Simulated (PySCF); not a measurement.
Al(GeH3)2(H) (AlGe2H7), SMILES [GeH3][AlH][GeH3]. Heavy atoms are numbered as in [AlH:1]([GeH3:2])[GeH3:6]. Hydrogens are named by the atom that carries them.

Coordinates come from a r2SCAN-D4/def2-SVP optimisation. The structure was generated by enumeration; whether it is a known compound was not checked.

These are M06-2X/def2-TZVP run with PySCF values and carry that method's errors.

ESP charges are fitted to the potential on shells at 1.4 to 2.0 van der Waals radii. Atomic charges (e), one atom of each kind:

```csv
atom,IAO,Löwdin,meta-Löwdin,ESP fit
Al1 (AlH),0.44,0.01,0.32,…
Ge2 (GeH3),0.14,0.22,0.09,…
H on Ge2,-0.09,-0.06,-0.07,…
H on Al1,-0.18,-0.11,-0.12,…
```

Task: Some entries are withheld; supply them. (The exact figures need the calculation; the answer reports its results.)

Result: 
- Al1 (AlH), ESP fit: 0.67
- Ge2 (GeH3), ESP fit: -0.15
- H on Ge2, ESP fit: -0.02
- H on Al1, ESP fit: -0.26
